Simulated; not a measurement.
The numbers below are computed, except where a source is named.
Problem. Es II, 98 electrons, occupied as [Rn] 5f11.5 7s0.5 (fractional occupations, a model configuration). Code: a radial shooting solver on a logarithmic mesh with Libxc functionals. Model: non-relativistic Kohn-Sham, BLYP, spin-polarised, spherical densities, point nucleus; open shells are filled with parallel spins first (spin-orbit coupling, left out, can overturn this in heavy ions); relativity is left out, which matters for an element this heavy. Some entries of the table are withheld. Estimate them.

orbital  occ.  eigenvalue (eV)  r(max) (bohr)
1s up       1        -116994.2        0.01014
1s down     1        -116994.2        0.01014
2s up       1        -20592.69        0.05475
2s down     1        -20592.65        0.05475
2p up       3        -19974.73        0.04233
2p down     3        -19974.70        0.04233
3s up       1        -5310.834         0.1473
3s down     1        -5310.362         0.1473
3p up       3        -5003.337         0.1378
3p down     3        -5002.901         0.1378
3d up       5        -4428.432         0.1070
3d down     5        -4428.109         0.1070
4s up       1        -1386.642         0.3182
4s down     1        -1386.462         0.3182
4p up       3        -1240.890         0.3142
4p down     3        -1240.698         0.3142
4d up       5        -968.0071         0.3006
4d down     5        -967.7775         0.3006
4f up       7        -586.7839         0.2512
4f down     7        -586.4217         0.2513
5s up       1        -301.5704         0.6416
5s down     1        -300.0936         0.6412
5p up       3        -242.5016         0.6573
5p down     3        -240.9807         0.6569
5d up       5        -137.7992         0.6954
5d down     5        -136.2063         0.6948
6s up       1         -41.6516          1.390
6s down     1         -40.7523          1.396
6p up       3         -26.0346          1.533
6p down     3         -25.3344          1.542
5f up       7              (1)         0.8159
5f down   4.5              (2)         0.8158
7s up     0.5          -7.1870            (3)

Solution. 
(1) 5f up eigenvalue (eV): -15.5666
(2) 5f down eigenvalue (eV): -14.0942
(3) 7s up r(max) (bohr): 3.794

Run time: the run behind this took 0.38 s of wall time on one thread (processor not recorded).
